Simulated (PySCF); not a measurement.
PySCF job for CF3GeNO, SMILES [Ge]([F])([N]=C=O)([F])[F], PBE/def2-TZVP. Geometry: B3LYP-D3(BJ)/def2-SVP. This is a generated structure with no PubChem entry under its InChIKey; it may be hypothetical. Other conformers were not sampled.

```python
import numpy as np
from pyscf import gto, scf, dft, lo
from pyscf.data import radii
from pyscf.prop.polarizability import rks as pol

mol = gto.M(
    atom='''
    O    -0.07641494    3.44576243    0.00000001
    C     0.16560733    2.30797427   -0.00000002
    N     0.48917855    1.14126551   -0.00000007
    Ge    0.00703533   -0.56667912   -0.00000000
    F    -1.69669046   -0.74467972    0.00000024
    F     0.62436142   -1.36483079   -1.37982418
    F     0.62436182   -1.36483079    1.37982400
    ''',
    basis='def2-TZVP',
    charge=0,
    spin=0,
    symmetry=True,
    max_memory=1600,
    verbose=4,
)
mf = dft.RKS(mol, xc='pbe').density_fit(auxbasis='def2-universal-jkfit')
mf.grids.level = 3
mf.conv_tol = 1e-10
mf.max_cycle = 100
mf.kernel()
mf.analyze()

dm = mf.make_rdm1()
dma, dmb = (dm[0], dm[1]) if dm.ndim == 3 else (dm / 2, dm / 2)
S, Zs, sl = mol.intor('int1e_ovlp'), mol.atom_charges(), mol.aoslice_by_atom()[:, 2:]
def atom_sum(d, blocks=sl):
    return np.array([d[p0:p1].sum() for p0, p1 in blocks])
pop = {'Mulliken': (atom_sum(np.diag(dma @ S)), atom_sum(np.diag(dmb @ S)))}
for name, c in (('lowdin', lo.orth_ao(mol, 'lowdin', pre_orth_ao=None)), ('meta_lowdin', lo.orth_ao(mol, 'meta_lowdin'))):
    c = S @ c
    pop[name] = (atom_sum(np.diag(c.T @ dma @ c)), atom_sum(np.diag(c.T @ dmb @ c)))
orbo = mf.mo_coeff[:, mf.mo_occ > 0]
c = S @ lo.vec_lowdin(lo.iao.iao(mol, orbo), S)
ref = lo.iao.reference_mol(mol).aoslice_by_atom()[:, 2:]
pop['IAO'] = (atom_sum(np.diag(c.T @ dma @ c), ref), atom_sum(np.diag(c.T @ dmb @ c), ref))
for name, (a, b) in pop.items():
    print(name, 'charges', (Zs - a - b).round(4), 'spin', (a - b).round(4))
PS, RS = (dma + dmb) @ S, (dma - dmb) @ S
mayer = np.array([[(PS[a:b, c:d] * PS[c:d, a:b].T + RS[a:b, c:d] * RS[c:d, a:b].T).sum() for c, d in sl] for a, b in sl])
c = S @ lo.orth_ao(mol, 'lowdin', pre_orth_ao=None)
wa, wb = c.T @ dma @ c, c.T @ dmb @ c
wiberg = np.array([[2 * (wa[a:b, e:f]**2 + wb[a:b, e:f]**2).sum() for e, f in sl] for a, b in sl])
for i in range(mol.natm):
    for j in range(i):
        if max(mayer[i, j], wiberg[i, j]) > 0.1:
            print(f'bond order {mol.atom_symbol(j)}{j + 1}-{mol.atom_symbol(i)}{i + 1}: Mayer {mayer[i, j]:.3f}, Wiberg (Lowdin) {wiberg[i, j]:.3f}')
# multipoles about the centre of nuclear charge
Zn = np.array([gto.charge(mol.atom_pure_symbol(i)) for i in range(mol.natm)])
O = Zn @ mol.atom_coords() / Zn.sum()
R = mol.atom_coords() - O
with mol.with_common_orig(O):
    r, rr = mol.intor('int1e_r'), mol.intor('int1e_rr').reshape(3, 3, mol.nao, mol.nao)
dip = (Zs @ R - np.einsum('xij,ij->x', r, dma + dmb)) * 2.541746473
q2 = np.einsum('a,ax,ay->xy', Zs, R, R) - np.einsum('xyij,ij->xy', rr, dma + dmb)
quad = (1.5 * q2 - 0.5 * np.trace(q2) * np.eye(3)) * 1.3450342
print('dipole / D', dip.round(4), 'traceless quadrupole (Buckingham) / D A', quad.round(4))
# charges fitted to the electrostatic potential on shells of 1.4 to 2.0 van der Waals radii
rv = radii.VDW[Zn]
leb = dft.LebedevGrid.MakeAngularGrid(50)[:, :3]
pts = np.vstack([p for s in (1.4, 1.6, 1.8, 2.0) for i in range(mol.natm) for p in [mol.atom_coord(i) + s * rv[i] * leb]
                 for p in [p[(np.linalg.norm(p[:, None] - mol.atom_coords(), axis=2) >= s * rv - 1e-6).all(1)]]])
A = 1 / np.linalg.norm(pts[:, None] - mol.atom_coords(), axis=2)
V = A @ Zs - np.hstack([np.einsum('gij,ij->g', mol.intor('int1e_grids', grids=p), dma + dmb) for p in np.array_split(pts, 40)])
n = mol.natm
esp = np.linalg.solve(np.block([[A.T @ A, np.ones((n, 1))], [np.ones((1, n)), np.zeros((1, 1))]]), np.r_[A.T @ V, mol.charge])[:n]
print('ESP charges', esp.round(4))
p = pol.Polarizability(mf)
p.max_cycle_cphf = 60
try:
    alpha = p.polarizability()
except RuntimeError as err:
    print('polarisability failed:', err)
```

Output:

```
PySCF version 2.14.0

[INPUT] verbose = 4
[INPUT] num. atoms = 7
[INPUT] num. electrons = 80
[INPUT] charge = 0
[INPUT] spin (= nelec alpha-beta = 2S) = 0
[INPUT] symmetry True subgroup None
[INPUT] Mole.unit = angstrom
[INPUT] Symbol           X                Y                Z      unit          X                Y                Z       unit  Magmom
[INPUT]  1 O     -0.076414940000   3.445762430000   0.000000010000 AA   -0.144403308425   6.511547283016   0.000000018897 Bohr   0.0
[INPUT]  2 C      0.165607330000   2.307974270000  -0.000000020000 AA    0.312952497920   4.361439272843  -0.000000037795 Bohr   0.0
[INPUT]  3 N      0.489178550000   1.141265510000  -0.000000070000 AA    0.924413485512   2.156679249312  -0.000000132281 Bohr   0.0
[INPUT]  4 Ge     0.007035330000  -0.566679120000   0.000000000000 AA    0.013294846896  -1.070868337310   0.000000000000 Bohr   0.0
[INPUT]  5 F     -1.696690460000  -0.744679720000   0.000000240000 AA   -3.206280287562  -1.407240721318   0.000000453534 Bohr   0.0
[INPUT]  6 F      0.624361420000  -1.364830790000  -1.379824180000 AA    1.179872086545  -2.579156399474  -2.607489800253 Bohr   0.0
[INPUT]  7 F      0.624361820000  -1.364830790000   1.379824000000 AA    1.179872842435  -2.579156399474   2.607489460102 Bohr   0.0

nuclear repulsion = 583.120871095544
point group symmetry = Cs
symmetry origin: [-2.59837341e-09  2.12594191e-09  2.36215714e-10]
symmetry axis x: [1.00000000e+00 1.17769168e-09 4.66988560e-08]
symmetry axis y: [ 1.17769169e-09 -1.00000000e+00 -2.78913499e-10]
symmetry axis z: [-4.66988560e-08 -2.78913524e-10  1.00000000e+00]
num. orbitals of irrep A' = 147
num. orbitals of irrep A" = 87
number of shells = 82
number of NR pGTOs = 376
number of NR cGTOs = 234
basis = def2-TZVP
ecp = {}


******** <class 'pyscf.df.df_jk.DFSymAdaptedRKS'> ********
method = DFSymAdaptedRKS
initial guess = minao
damping factor = 0
level_shift factor = 0
DIIS = <class 'pyscf.scf.diis.CDIIS'>
diis_start_cycle = 1
diis_space = 8
diis_damp = 0
SCF conv_tol = 1e-10
SCF conv_tol_grad = None
SCF max_cycles = 100
direct_scf = False
XC library pyscf.dft.libxc version 7.1.2
    S. Lehtola, C. Steigemann, M. J. T. Oliveira, and M. A. L. Marques,  SoftwareX 7, 1–5 (2018)
XC functionals = pbe
    J. P. Perdew, K. Burke, and M. Ernzerhof,  Phys. Rev. Lett. 77, 3865 (1996)
    J. P. Perdew, K. Burke, and M. Ernzerhof,  Phys. Rev. Lett. 78, 1396 (1997)
    J. P. Perdew, K. Burke, and M. Ernzerhof,  Phys. Rev. Lett. 77, 3865 (1996)
    J. P. Perdew, K. Burke, and M. Ernzerhof,  Phys. Rev. Lett. 78, 1396 (1997)
radial grids:
    Treutler-Ahlrichs [JCP 102, 346 (1995); DOI:10.1063/1.469408] (M4) radial grids

becke partition: Becke, JCP 88, 2547 (1988); DOI:10.1063/1.454033
pruning grids: <function nwchem_prune>
grids dens level: 3
symmetrized grids: True
atomic radii adjust function: <function treutler_atomic_radii_adjust>
small_rho_cutoff = 0
Freeze 0 electrons in irreps []
    80 free electrons in irreps A' A"
Set gradient conv threshold to 1e-05
Initial guess from minao.
tot grids = 105528
init E= -2544.45582626788
HOMO (A") = -0.344226558977901  LUMO (A') = -0.0917211430328838  gap/eV = 6.87102
cycle= 1 E= -2543.85644104366  delta_E= 0.599  |g|= 1.58  |ddm|= 2.89
HOMO (A") = -0.235249519943156  LUMO (A') = -0.0837773477661443  gap/eV = 4.12177
cycle= 2 E= -2541.89625673553  delta_E= 1.96  |g|=  3.8  |ddm|= 2.67
HOMO (A") = -0.272372438236395  LUMO (A') = -0.0768029201589806  gap/eV = 5.32172
cycle= 3 E= -2544.00614009391  delta_E= -2.11  |g|= 0.974  |ddm|= 2.17
HOMO (A") = -0.308963903595412  LUMO (A') = -0.0976533032833373  gap/eV = 5.75005
cycle= 4 E= -2544.18860355247  delta_E= -0.182  |g|= 0.236  |ddm|= 0.584
HOMO (A") = -0.313700210366783  LUMO (A') = -0.0951819265431503  gap/eV = 5.94619
cycle= 5 E= -2544.19687516745  delta_E= -0.00827  |g|= 0.122  |ddm|= 0.164
HOMO (A") = -0.311806983514266  LUMO (A') = -0.0985988186730964  gap/eV = 5.80169
cycle= 6 E= -2544.19929220295  delta_E= -0.00242  |g|= 0.0275  |ddm|= 0.0712
HOMO (A") = -0.310079833668944  LUMO (A') = -0.0969252529119537  gap/eV = 5.80023
cycle= 7 E= -2544.19943825686  delta_E= -0.000146  |g|= 0.0137  |ddm|= 0.0205
HOMO (A") = -0.310613928566418  LUMO (A') = -0.0965185504734081  gap/eV = 5.82583
cycle= 8 E= -2544.19946975901  delta_E= -3.15e-05  |g|= 0.00228  |ddm|= 0.00717
HOMO (A") = -0.310542921285077  LUMO (A') = -0.096744390497593  gap/eV = 5.81775
cycle= 9 E= -2544.19947073145  delta_E= -9.72e-07  |g|= 0.00053  |ddm|= 0.00197
HOMO (A") = -0.310590685176429  LUMO (A') = -0.0967491659795664  gap/eV = 5.81892
cycle= 10 E= -2544.19947076943  delta_E= -3.8e-08  |g|= 0.000331  |ddm|= 0.000429
HOMO (A") = -0.310586575753078  LUMO (A') = -0.0967461599341766  gap/eV = 5.81889
cycle= 11 E= -2544.19947078511  delta_E= -1.57e-08  |g|= 0.000109  |ddm|= 0.000196
HOMO (A") = -0.310575991860475  LUMO (A') = -0.0967421006535967  gap/eV = 5.81872
[...]
pop of  1 C 4pz           0.00013
pop of  1 C 3dxy          0.00467
pop of  1 C 3dyz          0.00568
pop of  1 C 3dz^2         0.00060
pop of  1 C 3dxz          0.00021
pop of  1 C 3dx2-y2       0.00235
pop of  1 C 4dxy          0.00041
pop of  1 C 4dyz          0.00032
pop of  1 C 4dz^2         0.00008
pop of  1 C 4dxz          0.00004
pop of  1 C 4dx2-y2       0.00015
pop of  1 C 4f-3          0.00242
pop of  1 C 4f-2          0.00017
pop of  1 C 4f-1          0.00186
pop of  1 C 4f+0          0.00057
pop of  1 C 4f+1          0.00020
pop of  1 C 4f+2          0.00076
pop of  1 C 4f+3          0.00216
pop of  2 N 1s            1.99989
pop of  2 N 2s            1.29514
pop of  2 N 3s            0.00589
pop of  2 N 4s            0.00163
pop of  2 N 5s            0.00019
pop of  2 N 2px           1.45418
pop of  2 N 2py           1.22752
pop of  2 N 2pz           1.46000
pop of  2 N 3px           0.00473
pop of  2 N 3py           0.00354
pop of  2 N 3pz           0.00494
pop of  2 N 4px           0.00055
pop of  2 N 4py           0.00186
pop of  2 N 4pz           0.00031
pop of  2 N 3dxy          0.00185
pop of  2 N 3dyz          0.00034
pop of  2 N 3dz^2         0.00202
pop of  2 N 3dxz          0.00106
pop of  2 N 3dx2-y2       0.00372
pop of  2 N 4dxy          0.00032
pop of  2 N 4dyz          0.00026
pop of  2 N 4dz^2         0.00023
pop of  2 N 4dxz          0.00008
pop of  2 N 4dx2-y2       0.00033
pop of  2 N 4f-3          0.00079
pop of  2 N 4f-2          0.00001
pop of  2 N 4f-1          0.00061
pop of  2 N 4f+0          0.00032
pop of  2 N 4f+1          0.00010
pop of  2 N 4f+2          0.00038
pop of  2 N 4f+3          0.00087
pop of  3 Ge 1s           1.99998
pop of  3 Ge 2s           1.99964
pop of  3 Ge 3s           1.99883
pop of  3 Ge 4s           0.80935
pop of  3 Ge 5s           0.01532
pop of  3 Ge 6s           0.00107
pop of  3 Ge 2px          1.99995
pop of  3 Ge 2py          1.99995
pop of  3 Ge 2pz          1.99995
pop of  3 Ge 3px          1.99975
pop of  3 Ge 3py          1.99975
pop of  3 Ge 3pz          1.99976
pop of  3 Ge 4px          0.46175
pop of  3 Ge 4py          0.53411
pop of  3 Ge 4pz          0.46126
pop of  3 Ge 5px          0.01751
pop of  3 Ge 5py          0.01365
pop of  3 Ge 5pz          0.01773
pop of  3 Ge 6px          0.00017
pop of  3 Ge 6py          0.00028
pop of  3 Ge 6pz          0.00016
pop of  3 Ge 3dxy         1.99928
pop of  3 Ge 3dyz         1.99914
pop of  3 Ge 3dz^2        1.99928
pop of  3 Ge 3dxz         1.99942
pop of  3 Ge 3dx2-y2      1.99908
pop of  3 Ge 4dxy         0.00779
pop of  3 Ge 4dyz         0.00739
pop of  3 Ge 4dz^2        0.00740
pop of  3 Ge 4dxz         0.00809
pop of  3 Ge 4dx2-y2      0.00665
pop of  3 Ge 5dxy         0.00286
pop of  3 Ge 5dyz         0.00208
pop of  3 Ge 5dz^2        0.00181
pop of  3 Ge 5dxz         0.00262
pop of  3 Ge 5dx2-y2      0.00129
pop of  3 Ge 6dxy         0.00049
pop of  3 Ge 6dyz         0.00058
pop of  3 Ge 6dz^2        0.00055
pop of  3 Ge 6dxz         0.00043
pop of  3 Ge 6dx2-y2      0.00103
pop of  3 Ge 4f-3         0.00175
pop of  3 Ge 4f-2         0.00058
pop of  3 Ge 4f-1         0.00100
pop of  3 Ge 4f+0         0.00268
pop of  3 Ge 4f+1         0.00084
pop of  3 Ge 4f+2         0.00272
pop of  3 Ge 4f+3         0.00109
pop of  4 F 1s            1.99995
pop of  4 F 2s            1.87319
pop of  4 F 3s            0.00264
pop of  4 F 4s            0.00043
pop of  4 F 5s            0.00004
pop of  4 F 2px           1.70756
pop of  4 F 2py           1.92705
pop of  4 F 2pz           1.92540
pop of  4 F 3px           0.00037
pop of  4 F 3py           0.00138
pop of  4 F 3pz           0.00122
pop of  4 F 4px           0.00066
pop of  4 F 4py           0.00012
pop of  4 F 4pz           0.00012
pop of  4 F 3dxy          0.00157
pop of  4 F 3dyz          0.00004
pop of  4 F 3dz^2         0.00091
pop of  4 F 3dxz          0.00153
pop of  4 F 3dx2-y2       0.00263
pop of  4 F 4dxy          0.00023
pop of  4 F 4dyz          0.00001
pop of  4 F 4dz^2         0.00017
pop of  4 F 4dxz          0.00022
pop of  4 F 4dx2-y2       0.00049
pop of  4 F 4f-3          0.00005
pop of  4 F 4f-2          0.00000
pop of  4 F 4f-1          0.00000
pop of  4 F 4f+0          0.00002
pop of  4 F 4f+1          0.00004
pop of  4 F 4f+2          0.00003
pop of  4 F 4f+3          0.00007
pop of  5 F 1s            1.99995
pop of  5 F 2s            1.87145
pop of  5 F 3s            0.00252
pop of  5 F 4s            0.00045
pop of  5 F 5s            0.00004
pop of  5 F 2px           1.89658
pop of  5 F 2py           1.88153
pop of  5 F 2pz           1.78042
pop of  5 F 3px           0.00106
pop of  5 F 3py           0.00124
pop of  5 F 3pz           0.00061
pop of  5 F 4px           0.00019
pop of  5 F 4py           0.00024
pop of  5 F 4pz           0.00047
pop of  5 F 3dxy          0.00070
pop of  5 F 3dyz          0.00204
pop of  5 F 3dz^2         0.00190
pop of  5 F 3dxz          0.00161
pop of  5 F 3dx2-y2       0.00057
pop of  5 F 4dxy          0.00011
pop of  5 F 4dyz          0.00036
pop of  5 F 4dz^2         0.00031
pop of  5 F 4dxz          0.00027
pop of  5 F 4dx2-y2       0.00009
pop of  5 F 4f-3          0.00001
pop of  5 F 4f-2          0.00004
pop of  5 F 4f-1          0.00006
pop of  5 F 4f+0          0.00003
pop of  5 F 4f+1          0.00004
pop of  5 F 4f+2          0.00003
pop of  5 F 4f+3          0.00001
pop of  6 F 1s            1.99995
pop of  6 F 2s            1.87145
pop of  6 F 3s            0.00252
pop of  6 F 4s            0.00045
pop of  6 F 5s            0.00004
pop of  6 F 2px           1.89658
pop of  6 F 2py           1.88153
pop of  6 F 2pz           1.78042
pop of  6 F 3px           0.00106
pop of  6 F 3py           0.00124
pop of  6 F 3pz           0.00061
pop of  6 F 4px           0.00019
pop of  6 F 4py           0.00024
pop of  6 F 4pz           0.00047
pop of  6 F 3dxy          0.00070
pop of  6 F 3dyz          0.00204
pop of  6 F 3dz^2         0.00190
pop of  6 F 3dxz          0.00161
pop of  6 F 3dx2-y2       0.00057
pop of  6 F 4dxy          0.00011
pop of  6 F 4dyz          0.00036
pop of  6 F 4dz^2         0.00031
pop of  6 F 4dxz          0.00027
pop of  6 F 4dx2-y2       0.00009
pop of  6 F 4f-3          0.00001
pop of  6 F 4f-2          0.00004
pop of  6 F 4f-1          0.00006
pop of  6 F 4f+0          0.00003
pop of  6 F 4f+1          0.00004
pop of  6 F 4f+2          0.00003
pop of  6 F 4f+3          0.00001
 [note: PySCF takes these on meta-Lowdin orbitals]
 ** Mulliken atomic charges  **
charge of    0O =     -0.28193
charge of    1C =      0.48137
charge of    2N =     -0.47368
charge of    3Ge =      1.61220
charge of    4F =     -0.44813
charge of    5F =     -0.44491
charge of    6F =     -0.44491
Dipole moment(X, Y, Z, Debye):  0.19124,  0.54228, -0.00000
Mulliken charges [-0.1306  0.2266 -0.2226  0.9721 -0.2845 -0.2805 -0.2805] spin [0. 0. 0. 0. 0. 0. 0.]
lowdin charges [ 0.2444 -0.3481  0.0198  0.264  -0.0637 -0.0582 -0.0582] spin [0. 0. 0. 0. 0. 0. 0.]
meta_lowdin charges [-0.2819  0.4814 -0.4737  1.6122 -0.4481 -0.4449 -0.4449] spin [0. 0. 0. 0. 0. 0. 0.]
IAO charges [-0.2959  0.5231 -0.5514  1.7263 -0.4686 -0.4667 -0.4667] spin [0. 0. 0. 0. 0. 0. 0.]
bond order O1-C2: Mayer 2.183, Wiberg (Lowdin) 2.879
bond order O1-N3: Mayer 0.212, Wiberg (Lowdin) 0.312
bond order C2-N3: Mayer 1.982, Wiberg (Lowdin) 2.453
bond order C2-Ge4: Mayer 0.064, Wiberg (Lowdin) 0.271
bond order N3-Ge4: Mayer 1.042, Wiberg (Lowdin) 1.235
bond order Ge4-F5: Mayer 1.079, Wiberg (Lowdin) 1.551
bond order Ge4-F6: Mayer 1.098, Wiberg (Lowdin) 1.560
bond order Ge4-F7: Mayer 1.098, Wiberg (Lowdin) 1.560
dipole / D [ 0.1912  0.5423 -0.    ] traceless quadrupole (Buckingham) / D A [[ 1.7308  1.1289  0.    ]
 [ 1.1289 -3.8847 -0.    ]
 [ 0.     -0.      2.1539]]
ESP charges [-0.2973  0.5769 -0.4672  0.9592 -0.2669 -0.2523 -0.2523]
Isotropic polarizability 45.0773487516
Polarizability anisotropy 30.7053208196
```

Self-consistency was reached.

Cost: around 100 core-seconds (rough).
